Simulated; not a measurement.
Results of a calculation; reference values are marked as such.
Species: Ba. Configuration: [Kr] 4d10 5p6 6s2 5d2 (not the ground configuration). Code: a radial shooting solver on a logarithmic mesh with Libxc functionals. Model: scalar-relativistic Kohn-Sham, PBE, spin-polarised, spherical densities, finite nucleus; open shells are filled with parallel spins first (spin-orbit coupling, left out, can overturn this in heavy ions); Fermi nuclear charge, rms radius 4.8378 fm.

Local quantities along the radius. ELF = 1/(1 + alpha^2) is the electron localisation function; alpha = (tau - tau_W)/tau_unif compares the Pauli kinetic energy density with that of the uniform gas (summed over spins); r v_xc is r times the local exchange-correlation potential of spin up (hartree bohr); s = |grad rho|/(2 (3 pi^2)^(1/3) rho^(4/3)) is the reduced gradient; -r V(r) is the screened charge that the Kohn-Sham potential of spin up presents (atomic units). tau is taken from the large components.

r (bohr),ELF,alpha,r v_xc,s,-r V(r)
0.002251,0.999,0.02634,-0.1561,0.5850,55.37
0.002642,0.999,0.02775,-0.1721,0.5631,55.25
0.003076,0.999,0.02955,-0.1894,0.5472,55.12
0.003581,0.999,0.03190,-0.2089,0.5358,54.97
0.004168,0.999,0.03498,-0.2305,0.5288,54.79
0.004853,0.998,0.03904,-0.2544,0.5259,54.59
0.005695,0.998,0.04478,-0.2817,0.5275,54.34
0.00663,0.997,0.05221,-0.3095,0.5334,54.06
0.007718,0.996,0.06245,-0.3388,0.5439,53.74
0.008985,0.994,0.07691,-0.3691,0.5591,53.38
0.01054,0.990,0.09917,-0.4012,0.5807,52.94
0.01227,0.983,0.1310,-0.4308,0.6065,52.46
0.01429,0.969,0.1798,-0.4584,0.6370,51.92
0.01664,0.938,0.2566,-0.4828,0.6706,51.30
0.01937,0.875,0.3788,-0.5030,0.7028,50.61
0.02273,0.747,0.5824,-0.5193,0.7245,49.79
0.02646,0.573,0.8639,-0.5307,0.7157,48.91
0.0308,0.413,1.193,-0.5397,0.6573,47.92
0.03586,0.329,1.427,-0.5519,0.5440,46.83
0.04208,0.340,1.393,-0.5862,0.4031,45.57
0.04899,0.438,1.133,-0.6513,0.3087,44.27
0.05703,0.582,0.8477,-0.7331,0.2815,42.85
0.06639,0.699,0.6566,-0.8093,0.3103,41.29
0.07729,0.748,0.5806,-0.8663,0.3719,39.60
0.0907,0.716,0.6295,-0.8978,0.4489,37.69
0.1056,0.592,0.8299,-0.9001,0.5037,35.74
0.1229,0.418,1.179,-0.8861,0.4903,33.68
0.1431,0.329,1.427,-0.8878,0.3772,31.53
0.1679,0.400,1.225,-0.9695,0.2444,29.23
0.1955,0.577,0.8562,-1.093,0.2217,27.03
0.2276,0.719,0.6251,-1.188,0.2948,24.80
0.2649,0.760,0.5626,-1.216,0.4235,22.57
0.3084,0.674,0.6947,-1.163,0.5823,20.39
0.362,0.387,1.259,-1.042,0.6940,18.14
0.4214,0.197,2.022,-0.9235,0.5238,16.03
0.4906,0.299,1.530,-1.028,0.2215,14.14
0.5711,0.615,0.7913,-1.194,0.1938,12.34
0.6702,0.769,0.5482,-1.295,0.3343,10.51
0.7802,0.748,0.5797,-1.278,0.5110,8.908
0.9083,0.592,0.8303,-1.170,0.6974,7.480
1.057,0.335,1.411,-1.028,0.8124,6.238
1.231,0.208,1.954,-0.9240,0.7105,5.179
1.445,0.296,1.542,-0.9649,0.5190,4.320
1.682,0.493,1.015,-1.043,0.5239,3.641
1.958,0.552,0.9001,-1.062,0.6590,3.015
2.279,0.451,1.102,-1.022,0.8198,2.452
2.675,0.304,1.513,-0.9498,0.9249,1.946
3.114,0.250,1.732,-0.8943,0.9248,1.571
3.625,0.311,1.489,-0.8660,0.9237,1.296
4.22,0.460,1.084,-0.8352,1.056,1.084
4.912,0.598,0.8207,-0.7683,1.377,0.8968
5.765,0.655,0.7256,-0.6481,1.958,0.7034
6.711,0.625,0.7745,-0.5439,2.854,0.5649
7.813,0.514,0.9725,-0.4637,4.396,0.4703
9.096,0.328,1.432,-0.3627,7.300,0.3643
10.67,0.130,2.589,-0.2372,13.64,0.2375
12.43,0.032,5.505,-0.1365,27.12,0.1366

On this mesh the ELF has minima near r = 0.036, 0.14, 0.42, 1.2, 3.1 bohr, which separate the shells, and maxima near 0.077 (0.75), 0.26 (0.76), 0.67 (0.77), 2.0 (0.55), 5.8 (0.66).

Timing: the run behind this needed 0.33 s on one thread of Arm Neoverse N1. The host was shared, so the time is rough.
